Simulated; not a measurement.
The input:
Input:
```yaml
crystal:
  periodic: [false, false, false]
  atoms:
    - {symbol: Ge, position_ang: [-0.05844117, -0.08523745, 1.20246249]}
    - {symbol: I, position_ang: [0.99647835, -1.68909423, -0.36371894]}
    - {symbol: I, position_ang: [-0.97907004, 1.81995182, -0.34879880]}
basis:
  gaussian:
    orbitals: def2-SVP
hamiltonian:
  xc: b3lyp
relax: {}
```

### Question
Estimate the number of basis functions that B3LYP/def2-SVP returns for this input.

### Answer
84

### Question
Predict the Mulliken (on the basis functions themselves) charges in atom order from B3LYP/def2-SVP.

### Answer
Ge1 0.34, I2 -0.17, I3 -0.17

### Question
What is the computed total energy at the end of the optimisation (B3LYP/def2-SVP)?

### Answer
-2672.4606 Eh

### Question
Roughly what does it cost on one core?

### Answer
around 14 core-seconds (rough).
